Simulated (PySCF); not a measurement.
H$_{5}$AlClNO$_{2}$ (SMILES N.[OH][Al]([OH])[Cl]), singlet, geometry from GFN2-xTB (such geometries of metal compounds can be far from the true shape); B3LYP/6-31G, IEF-PCM(dichloromethane) in PySCF.

The PySCF input:
```python
from pyscf import gto, scf, dft, solvent

mol = gto.Mole()
mol.atom = '''
    Al   -0.334028    0.056979    0.167672
    Cl    1.644393    0.588345    0.424707
    O    -0.934499   -1.130844    1.157153
    H    -1.101804   -1.610392    1.950918
    O    -1.350778    1.204043   -0.465593
    H    -1.753801    2.046623   -0.590707
    N    -0.242122   -1.117059   -1.545169
    H    -1.201907   -1.400845   -1.707282
    H     0.330866   -1.943654   -1.417747
    H     0.091400   -0.600504   -2.351236
'''
mol.basis = '6-31g'
mol.charge = 0
mol.spin = 0
mol.verbose = 4
mol.build()

mf = dft.RKS(mol)
mf.xc = 'b3lyp'
mf = mf.PCM()
mf.with_solvent.method = 'IEF-PCM'
mf.with_solvent.eps = 8.93
mf.kernel()
```

### Question
Write the output that PySCF gives for this input, abridged.

### Answer

```
PySCF version 2.14.0

[INPUT] verbose = 4
[INPUT] num. atoms = 10
[INPUT] num. electrons = 58
[INPUT] charge = 0
[INPUT] spin (= nelec alpha-beta = 2S) = 0
[INPUT] symmetry False subgroup None
[INPUT] Mole.unit = angstrom
[INPUT] Symbol           X                Y                Z      unit          X                Y                Z       unit  Magmom
[INPUT]  1 Al    -0.334028000000   0.056979000000   0.167672000000 AA   -0.631221437936   0.107674704852   0.316854158758 Bohr   0.0
[INPUT]  2 Cl     1.644393000000   0.588345000000   0.424707000000 AA    3.107452411152   1.111810916757   0.802579913186 Bohr   0.0
[INPUT]  3 O     -0.934499000000  -1.130844000000   1.157153000000 AA   -1.765947173680  -2.136985449608   2.186702254219 Bohr   0.0
[INPUT]  4 H     -1.101804000000  -1.610392000000   1.950918000000 AA   -2.082107802950  -3.043199833191   3.686700711484 Bohr   0.0
[INPUT]  5 O     -1.350778000000   1.204043000000  -0.465593000000 AA   -2.552600475088   2.275311512200  -0.879843255515 Bohr   0.0
[INPUT]  6 H     -1.753801000000   2.046623000000  -0.590707000000 AA   -3.314203566988   3.867556950236  -1.116274449863 Bohr   0.0
[INPUT]  7 N     -0.242122000000  -1.117059000000  -1.545169000000 AA   -0.457544268732  -2.110935574981  -2.919946226168 Bohr   0.0
[INPUT]  8 H     -1.201907000000  -1.400845000000  -1.707282000000 AA   -2.271275057198  -2.647213392966  -3.226295397400 Bohr   0.0
[INPUT]  9 H      0.330866000000  -1.943654000000  -1.417747000000 AA    0.625246123930  -3.672973740915  -2.679153543924 Bohr   0.0
[INPUT] 10 H      0.091400000000  -0.600504000000  -2.351236000000 AA    0.172720967785  -1.134788096706  -4.443192094218 Bohr   0.0

nuclear repulsion = 303.701369994659
number of shells = 39
number of NR pGTOs = 178
number of NR cGTOs = 63
basis = 6-31g
ecp = {}

******** <class 'pyscf.solvent._attach_solvent.PCMRKS'> ********
method = PCMRKS
initial guess = minao
damping factor = 0
level_shift factor = 0
DIIS = <class 'pyscf.scf.diis.CDIIS'>
diis_start_cycle = 1
diis_space = 8
diis_damp = 0
SCF conv_tol = 1e-09
SCF conv_tol_grad = None
SCF max_cycles = 50
direct_scf = True
direct_scf_tol = 1e-13
XC library pyscf.dft.libxc version 7.1.2
    S. Lehtola, C. Steigemann, M. J. T. Oliveira, and M. A. L. Marques,  SoftwareX 7, 1–5 (2018)
XC functionals = b3lyp
    P. J. Stephens, F. J. Devlin, C. F. Chabalowski, and M. J. Frisch,  J. Phys. Chem. 98, 11623 (1994)
radial grids:
    Treutler-Ahlrichs [JCP 102, 346 (1995); DOI:10.1063/1.469408] (M4) radial grids

becke partition: Becke, JCP 88, 2547 (1988); DOI:10.1063/1.454033
pruning grids: <function nwchem_prune>
grids dens level: 3
symmetrized grids: False
atomic radii adjust function: <function treutler_atomic_radii_adjust>
small_rho_cutoff = 0
******** <class 'pyscf.solvent.pcm.PCM'> (In testing) ********

WARN: PCM is an experimental feature. It is still in testing.
Features and APIs may be changed in the future.

lebedev_order = 29 (302 grids per sphere)
eps = 8.93
frozen = False
Set gradient conv threshold to 3.16228e-05
Initial guess from minao.
tot grids = 129168
PCM E_diel = -0.000584611087091258
Solvent Energy = -0.000584611087091258
init E= -911.321198454322
  HOMO = -0.368080497019741  LUMO = -0.0381662790254449  gap/eV = 8.97742
PCM E_diel = -0.0321128161378553
Solvent Energy = -0.0321128161378553
cycle= 1 E= -910.710731858188  delta_E= 0.61  |g|= 1.18  |ddm|= 2.78
  HOMO = -0.0832610565463603  LUMO = 0.0562411016615065  gap/eV = 3.79605
PCM E_diel = -0.0244880235713083
Solvent Energy = -0.0244880235713083
cycle= 2 E= -910.268833669247  delta_E= 0.442  |g|=  1.9  |ddm|= 2.47
  HOMO = -0.279397431923846  LUMO = 0.0219127916150592  gap/eV = 8.19907
PCM E_diel = -0.0248572014598113
Solvent Energy = -0.0248572014598113
cycle= 3 E= -910.974252782313  delta_E= -0.705  |g|= 0.13  |ddm|=  1.7
  HOMO = -0.280766236561386  LUMO = 0.0221165578147797  gap/eV = 8.24186
PCM E_diel = -0.0256254266746314
Solvent Energy = -0.0256254266746314
cycle= 4 E= -910.977922091201  delta_E= -0.00367  |g|= 0.0527  |ddm|= 0.203
  HOMO = -0.278513847929138  LUMO = 0.0241737326100184  gap/eV = 8.23655
PCM E_diel = -0.025397265162994
Solvent Energy = -0.025397265162994
cycle= 5 E= -910.978598493669  delta_E= -0.000676  |g|= 0.0113  |ddm|= 0.0558
  HOMO = -0.27834014661979  LUMO = 0.024151940860653  gap/eV = 8.23123
PCM E_diel = -0.0253548516818316
Solvent Energy = -0.0253548516818316
cycle= 6 E= -910.978628048159  delta_E= -2.96e-05  |g|= 0.00129  |ddm|= 0.0109
  HOMO = -0.278484134880045  LUMO = 0.0241426223075589  gap/eV = 8.23489
PCM E_diel = -0.0253534014223575
Solvent Energy = -0.0253534014223575
cycle= 7 E= -910.978628412148  delta_E= -3.64e-07  |g|= 8.4e-05  |ddm|= 0.00123
  HOMO = -0.278506463887816  LUMO = 0.0241327823358282  gap/eV = 8.23523
PCM E_diel = -0.0253539314841176
Solvent Energy = -0.0253539314841176
cycle= 8 E= -910.978628414324  delta_E= -2.18e-09  |g|= 1.42e-05  |ddm|= 0.000185
  HOMO = -0.278504657976162  LUMO = 0.0241346408789769  gap/eV = 8.23523
PCM E_diel = -0.0253538529199915
Solvent Energy = -0.0253538529199915
cycle= 9 E= -910.978628414396  delta_E= -7.19e-11  |g|= 4.93e-06  |ddm|= 3.49e-05
  HOMO = -0.278504184746354  LUMO = 0.0241347182891245  gap/eV = 8.23522
PCM E_diel = -0.0253538437024955
Solvent Energy = -0.0253538437024955
Extra cycle  E= -910.978628414398  delta_E= -2.05e-12  |g|= 8.07e-06  |ddm|= 9.32e-06
converged SCF energy = -910.978628414398
```
